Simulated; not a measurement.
# Redistribution: C3H7Br + C4H5N → C3H8 + C4H4BrN

Species: C3H7Br (2-bromopropane) `CC(C)Br`, singlet; C4H5N (pyrrole) `c1cc[nH]c1`, singlet; C3H8 (propane) `CCC`, singlet; C4H4BrN `Brc1ccc[nH]1`, singlet. The partners trade Br for H; both sit on C, so the bond types are kept.

Shapes, held fixed at every level: PBE0-D4/def2-TZVP. Programs: an electronic-structure code. The zero-point and thermal change to 298 K, harmonic and unscaled (PBE0-D4/def2-TZVP), is -0.5 kJ/mol.

| level | kind | ΔH(298 K) (kJ/mol) | less CCSD(T)/def2-TZVPP | core time (sum over the molecules) |
| --- | --- | --- | --- | --- |
| HF/def2-TZVPP | Hartree–Fock | +24.8 | +4.4 | – |
| PBE-D4/def2-TZVPP | GGA | +16.8 | -3.6 | 24 s |
| r2SCAN-D4/def2-TZVPP | meta-GGA | +20.5 | +0.1 | 46 s |
| BHLYP-D4/def2-TZVPP | global hybrid | +21.4 | +1.0 | 30 s |
| PBE0-D4/def2-TZVPP | global hybrid | +17.8 | -2.6 | 29 s |
| CCSD(T)/def2-SVP | coupled cluster or CI | +16.8 | -3.6 | 58 s |
| CCSD(T)/def2-TZVPP | coupled cluster or CI | +20.4 | 0.0 | 22 min |

The highest level, CCSD(T)/def2-TZVPP, gives ΔH(298 K) = +20.4 kJ/mol; the levels span +16.8 to +24.8. The column of differences is taken from that level and isn't an error. No measured value is set beside it here. Relativity is left out for Br unless named. Correlated rows may include outer-core shells of Br, which these sets cover unevenly. Core time is wall time times threads, on shared x86 and Arm servers, and rough.

Time and hardware: 28 timed runs behind this (inputs of 10 to 11 atoms) took 1.2 s to 3.1 min of wall time each (median 3.2 s), on 2 to 4 threads of Arm Neoverse V1 (where recorded). Of these: PBE0-D4/def2-TZVPP single point (4 runs), 2.1 to 3 s each; PBE0-D4/def2-TZVP vibrational analysis (4 runs), 81 s to 2.5 min each. This isn't a like-for-like benchmark. Some hosts were shared with other jobs. The program was a development build.
